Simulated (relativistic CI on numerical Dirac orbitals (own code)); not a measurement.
Energy levels of Md XVII

Calculated at this level of theory: Dirac-Coulomb-Breit CI, orbitals from a KLI potential per configuration, model QED (radiative potential, 1s self-energy scaled to tabulated hydrogen-like ionisation energies), unscaled Slater integrals (own radial code, finite nucleus).

CI space (outside the closed core [Xe] 4f14 5d10): 5f⁵6s², 5f⁴6s²6p, 5f⁶6s, 5f³6s²6p7s, 5f⁴6s²7s, 5f⁴6s²8s, 5f³6s²7s², 5f²6s²6p7s², 5f²6s²7s²8s. Double excitations out of closed p, d and f shells are left out; levels of such configurations are missing from the list, as are those of other unlisted configurations, and high levels can miss mixing partners.

```tsv
No.	Configuration	Term	J	E (cm⁻¹)	%	Landé g	jj configuration (%)
1	5f⁴6s²6p	⁶K°	9/2	0.0	49	0.672	5f5/2^4 6p1/2 (75)
2	5f⁴6s²6p	⁴H°	7/2	15828.4	46	0.665	5f5/2^4 6p1/2 (65)
3	5f⁴6s²6p	⁶K°	11/2	17870.8	53	0.890	5f5/2^3 5f7/2 6p1/2 (84)
4	5f⁴6s²6p	⁴G°	5/2	19003.7	21	0.761	5f5/2^4 6p1/2 (68)
5	5f⁴6s²6p	⁴H°	9/2	24821.7	29	0.946	5f5/2^3 5f7/2 6p1/2 (75)
6	5f⁴6s²6p	⁶K°	13/2	29165.8	32	0.992	5f5/2^3 5f7/2 6p1/2 (63)
7	5f⁴6s²6p	⁶G°	3/2	29489.9	44	0.396	5f5/2^3 5f7/2 6p1/2 (76)
8	5f⁵6s²	⁶H°	5/2	30683.4	20	0.742	5f5/2^3 5f7/2 6p1/2 (45)
9	5f⁴6s²6p	⁴F°	3/2	33075.3	28	0.856	5f5/2^4 6p1/2 (70)
10	5f⁴6s²6p	⁴L°	15/2	35100.5	21	1.012	5f5/2^3 5f7/2 6p1/2 (77)
11	5f⁴6s²6p	⁴H°	7/2	35255.0	25	0.910	5f5/2^3 5f7/2 6p1/2 (74)
12	5f⁵6s²	⁶H°	7/2	37774.6	19	1.043	5f5/2^3 5f7/2 6p1/2 (46)
13	5f⁴6s²6p	⁴H°	9/2	37803.0	23	0.964	5f5/2^3 5f7/2 6p1/2 (77)
14	5f⁴6s²6p	⁴G°	5/2	38083.1	17	0.852	5f5/2^3 5f7/2 6p1/2 (61)
15	5f⁴6s²6p	⁴P°	5/2	39786.7	14	1.187	5f5/2^3 5f7/2 6p1/2 (73)
16	5f⁴6s²6p	⁴H°	11/2	39888.2	24	1.088	5f5/2^2 5f7/2^2 6p1/2 (47)
17	5f⁴6s²6p	⁶P°	3/2	39958.4	36	1.745	5f5/2^3 5f7/2 6p1/2 (67)
18	5f⁴6s²6p	²L°	17/2	40288.7	21	1.031	5f5/2^3 5f7/2 6p1/2 (85)
19	5f⁴6s²6p	⁴D°	1/2	42917.7	27	-0.200	5f5/2^3 5f7/2 6p1/2 (52)
20	5f⁵6s²	⁶F°	3/2	45192.9	26	0.748	5f5/2^4 5f7/2 (49)
21	5f⁵6s²	⁶H°	5/2	45663.5	28	0.912	5f5/2^4 5f7/2 (44)
22	5f⁴6s²6p	⁶G°	7/2	46977.8	24	1.068	5f5/2^3 5f7/2 6p1/2 (60)
23	5f⁴6s²6p	⁴G°	9/2	48040.7	12	1.191	5f5/2^3 5f7/2 6p1/2 (40)
24	5f⁴6s²6p	⁶H°	13/2	48407.2	22	1.111	5f5/2^3 5f7/2 6p1/2 (51)
25	5f⁴6s²6p	⁴L°	13/2	49459.0	40	0.921	5f5/2^2 5f7/2^2 6p1/2 (66)
26	5f⁴6s²6p	²H°	11/2	50916.0	14	1.078	5f5/2^3 5f7/2 6p1/2 (64)
27	5f⁵6s²	⁶H°	7/2	51811.8	39	0.971	5f5/2^3 5f7/2 6p1/2 (38)
28	5f⁴6s²6p	⁴F°	5/2	51889.2	17	1.093	5f5/2^3 5f7/2 6p1/2 (54)
29	5f⁴6s²6p	⁴M°	15/2	52130.9	22	1.031	5f5/2^2 5f7/2^2 6p1/2 (53)
30	5f⁵6s²	⁶H°	9/2	54296.9	42	1.111	5f5/2^3 5f7/2^2 (31)
31	5f⁴6s²6p	⁴I°	15/2	54428.8	25	1.113	5f5/2^3 5f7/2 6p1/2 (54)
32	5f⁴6s²6p	²I°	11/2	55465.0	23	0.974	5f5/2^2 5f7/2^2 6p1/2 (44)
33	5f⁵6s²	⁶F°	7/2	56791.4	20	1.112	5f5/2^2 5f7/2^2 6p1/2 (30)
34	5f⁴6s²6p	⁴D°	1/2	57340.8	32	0.306	5f5/2^4 6p1/2 (62)
35	5f⁴6s²6p	⁴G°	9/2	57440.6	18	1.092	5f5/2^2 5f7/2^2 6p1/2 (61)
36	5f⁴6s²6p	⁶F°	7/2	58054.1	20	1.254	5f5/2^2 5f7/2^2 6p1/2 (62)
37	5f⁴6s²6p	²F°	5/2	59238.9	23	0.905	5f5/2^2 5f7/2^2 6p1/2 (48)
38	5f⁴6s²6p	⁴D°	3/2	59575.0	25	0.923	5f5/2^2 5f7/2^2 6p1/2 (71)
39	5f⁴6s²6p	⁴D°	1/2	59702.5	36	0.304	5f5/2^2 5f7/2^2 6p1/2 (41)
40	5f⁴6s²6p	⁴N°	17/2	60237.1	28	1.042	5f5/2^2 5f7/2^2 6p1/2 (73)
41	5f⁵6s²	⁶H°	11/2	61146.0	50	1.112	5f5/2^3 5f7/2^2 (36)
42	5f⁵6s²	⁶F°	3/2	61318.1	17	1.059	5f5/2^3 5f7/2 6p1/2 (46)
43	5f⁴6s²6p	⁴M°	15/2	61412.0	12	1.045	5f5/2^4 5f7/2 (43)
44	5f⁴6s²6p	⁶H°	9/2	61628.9	22	1.001	5f5/2^2 5f7/2^2 6p1/2 (53)
45	5f⁴6s²6p	²D°	3/2	62700.7	22	1.077	5f5/2^2 5f7/2^2 6p1/2 (40)
46	5f⁴6s²6p	⁴F°	5/2	62799.4	22	1.075	5f5/2^2 5f7/2^2 6p1/2 (49)
47	5f⁴6s²6p	²K°	13/2	63194.9	19	1.022	5f5/2^2 5f7/2^2 6p1/2 (48)
48	5f⁴6s²6p	⁴H°	7/2	63283.1	30	0.954	5f5/2^2 5f7/2^2 6p1/2 (69)
49	5f⁴6s²6p	⁴D°	1/2	64382.0	34	1.139	5f5/2^3 5f7/2 6p1/2 (40)
50	5f⁴6s²6p	²F°	5/2	65544.0	20	1.045	5f5/2^2 5f7/2^2 6p1/2 (48)
51	5f⁴6s²6p	²H°	9/2	65680.0	19	1.028	5f5/2^2 5f7/2^2 6p1/2 (47)
52	5f⁵6s²	⁶H°	13/2	66109.2	41	1.138	5f5/2^4 5f7/2 (34)
53	5f⁴6s²6p	⁶F°	1/2	66716.6	24	0.578	5f5/2^3 5f7/2 6p1/2 (57)
54	5f⁴6s²6p	⁴F°	9/2	66764.5	21	1.307	5f5/2^2 5f7/2^2 6p1/2 (37)
55	5f⁴6s²6p	⁴K°	11/2	66892.6	26	1.060	5f5/2^2 5f7/2^2 6p1/2 (54)
56	5f⁴6s²6p	⁴H°	11/2	68502.8	20	1.153	5f5/2^2 5f7/2^2 6p1/2 (50)
57	5f⁵6s²	²F°	5/2	68859.0	14	0.926	5f5/2^2 5f7/2^2 6p1/2 (52)
58	5f⁴6s²6p	²L°	15/2	69788.8	16	1.063	5f5/2^2 5f7/2^2 6p1/2 (62)
59	5f⁴6s²6p	⁴F°	7/2	70172.1	17	1.196	5f5/2^2 5f7/2^2 6p1/2 (56)
60	5f⁴6s²6p	²M°	17/2	70264.0	29	0.991	5f5/2^2 5f7/2^2 6p1/2 (82)
61	5f⁴6s²6p	⁴G°	9/2	70486.0	12	1.141	5f5/2^2 5f7/2^2 6p1/2 (39)
62	5f⁵6s²	⁴F°	3/2	71440.4	36	0.767	5f5/2^3 5f7/2^2 (43)
63	5f⁴6s²6p	⁴N°	19/2	72677.5	33	1.023	5f5/2^2 5f7/2^2 6p1/2 (98)
64	5f⁴6s²6p	⁴G°	5/2	73082.4	14	0.946	5f5/2^2 5f7/2^2 6p1/2 (53)
65	5f⁴6s²6p	⁴P°	3/2	73132.3	21	1.654	5f5/2^3 5f7/2 6p1/2 (44)
66	5f⁴6s²6p	⁴I°	11/2	73292.4	18	1.128	5f5/2^2 5f7/2^2 6p1/2 (49)
67	5f⁴6s²6p	⁴I°	11/2	73664.6	15	1.153	5f5/2^2 5f7/2^2 6p1/2 (49)
68	5f⁴6s²6p	⁴H°	13/2	73721.5	20	1.096	5f5/2^3 5f7/2 6p1/2 (39)
69	5f⁴6s²6p	⁶F°	3/2	73810.5	40	1.124	5f5/2^3 5f7/2 6p1/2 (59)
70	5f⁴6s²6p	²G°	7/2	74310.4	15	1.061	5f5/2^3 5f7/2 6p1/2 (47)
```

Energies count from the lowest computed level; ° marks odd parity. Filled j subshells are mostly left out of the jj labels.

The mean weight of the leading LS term, summed over parents, in these 70 levels is 26 %, and that of the leading jj configuration (from the same eigenvectors) 56 %, so jj coupling describes them better and the LS labels are nominal.

At this charge transitions that keep the count of f electrons are usually good to a few per cent. Terms inside the open d or f shell come out 10 to 20 % too wide with unscaled integrals. Levels that differ in their count of f electrons can be misplaced by several ten thousand cm⁻¹, since the correlation energy of f electrons is missing or only estimated; rates across such gaps can be off by orders of magnitude. The computed lowest level isn't the tabulated ground level, which NIST ASD gives as 5f5 °; for such ions that label comes from theory and may be the wrong one.

LS names give the leading component of a level, which can be under half, so a name can repeat, a term be missing and a line seem to break the LS rules.

Run time: the run behind this took 2.8 s of wall time on one thread of AMD EPYC 7R43 (Zen 3). The host was shared with other jobs.
